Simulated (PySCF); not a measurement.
Compound: 4-methoxyphenol, C7H8O2.
Z-matrix (Å and degrees, PBE0-D3(BJ)/def2-SVP geometry), rows numbered from 1:
```
C 
O   1  1.3964
C   2  1.3539  1  118.39
C   3  1.4023  2  116.31  1  -178.82
C   4  1.3851  3  120.78  2   179.78
C   5  1.4011  4  120.38  3     0.04
O   6  1.3541  5  117.84  4  -179.88
C   6  1.3929  5  118.95  4     0.13
C   3  1.3959  2  124.69  1     1.13
H   1  1.0976  2  106.84  3   179.14
H   1  1.1053  2  112.04  3   -61.91
H   1  1.1054  2  111.95  3    60.21
H   4  1.0916  3  118.20  2    -0.11
H   5  1.0915  4  120.96  3  -179.91
H   7  0.9624  6  109.07  5  -179.93
H   8  1.0945  6  119.87  5   179.88
H   9  1.0902  3  121.11  2     0.17
```

Computed, not measured: PySCF 2.14.0, PBE0-D3(BJ)/def2-SVP geometry optimisation, gas phase.

Masses are those of the commonest isotopes; rigid-rotor values at the optimised geometry. The values belong to one conformer with, in the numbering `[CH3:1][O:2][c:3]1[cH:4][cH:5][c:6]([OH:7])[cH:8][cH:9]1`, C1–O2–C3–C4 -179°, C5–C6–O7–H 180°.

What are A, B and C (GHz)?

Ia = 102.90, Ib = 508.47, Ic = 608.11 u·Å²; 505379 MHz·u·Å²/I gives 4911, 993.9 and 831.1 MHz, that is A = 4.9113, B = 0.9939, C = 0.8311 GHz.

What kind of rotor is it?

A near-prolate asymmetric top; Ray's κ = -0.920.

What does the inertial defect say?

Not planar: Δ = Ic − Ia − Ib = -3.26 u·Å². For a rigid frame Δ = −2 Σ m c², so Σ m c² = 1.63 u·Å² lies off the ab plane: 1.62 from hydrogen and 0.01 from heavier atoms. The atom farthest from that plane is 0.92 Å away.

Give the coordinates in the principal-axis frame, origin at the centre of mass.

The sense of each axis is arbitrary; atoms in the order of the calculation.
```tsv
atom	mass (u)	a (Å)	b (Å)	c (Å)
C1	12.000	3.200	-0.558	-0.015
O2	15.995	2.305	0.513	0.006
C3	12.000	0.978	0.244	0.007
C4	12.000	0.119	1.353	0.003
C5	12.000	-1.256	1.184	-0.002
C6	12.000	-1.812	-0.102	-0.001
O7	15.995	-3.162	-0.207	-0.008
C8	12.000	-0.961	-1.205	0.006
C9	12.000	0.428	-1.039	0.010
H10	1.008	4.210	-0.129	-0.028
H11	1.008	3.099	-1.201	0.878
H12	1.008	3.071	-1.187	-0.915
H13	1.008	0.564	2.350	0.001
H14	1.008	-1.927	2.045	-0.006
H15	1.008	-3.405	-1.138	-0.006
H16	1.008	-1.379	-2.216	0.008
H17	1.008	1.063	-1.924	0.015
```

List the rotational levels J(Ka,Kc) to J = 2 (K).

Above 0(0,0), as E/k:
J = 1: 1(0,1) 0.088, 1(1,1) 0.276, 1(1,0) 0.283
J = 2: 2(0,2) 0.263, 2(1,2) 0.443, 2(1,1) 0.466, 2(2,1) 1.030, 2(2,0) 1.031

Predict some low-J microwave lines.

The dipole components are |μa| = 0.64 D, |μb| = 2.40 D, |μc| = 0.00 D; the mirror of this Cs structure is the ab plane, so μc vanishes by symmetry (the 0.02 D computed is a residue) and there are no c-type lines. The squared components, which scale the intensities, stand as 0.07 : 1.00 (a : b). Some lines, for components of 0.1 D or more:

```csv
type,branch,"J(Ka,Kc)",MHz,lower level (cm⁻¹)
a,Q,"2(1,1) ← 2(1,2)",489,0.308
a,R,"1(0,1) ← 0(0,0)",1825,0.000
a,R,"2(1,2) ← 1(1,1)",3487,0.192
a,R,"2(0,2) ← 1(0,1)",3645,0.061
a,R,"2(1,1) ← 1(1,0)",3813,0.197
b,Q,"1(1,0) ← 1(0,1)",4080,0.061
b,Q,"2(1,1) ← 2(0,2)",4248,0.182
b,R,"1(1,1) ← 0(0,0)",5742,0.000
b,R,"2(1,2) ← 1(0,1)",7404,0.061
b,Q,"2(2,0) ← 2(1,1)",11757,0.324
b,Q,"2(2,1) ← 2(1,2)",12241,0.308
b,R,"2(2,1) ← 1(1,0)",15565,0.197
b,R,"2(2,0) ← 1(1,1)",15733,0.192
```

No PBE0-D3(BJ)/def2-SVP frequencies stand behind this structure, so it isn't proved a minimum. Constants of a rigid frame at the computed geometry: no zero-point averaging, no centrifugal distortion. A rigid rotor knows nothing of internal rotation, which can split or shift real lines.

Cost: about 2.3 min of CPU time on one thread; the machine was shared, so the figure is rough. These figures are those of the optimisation.
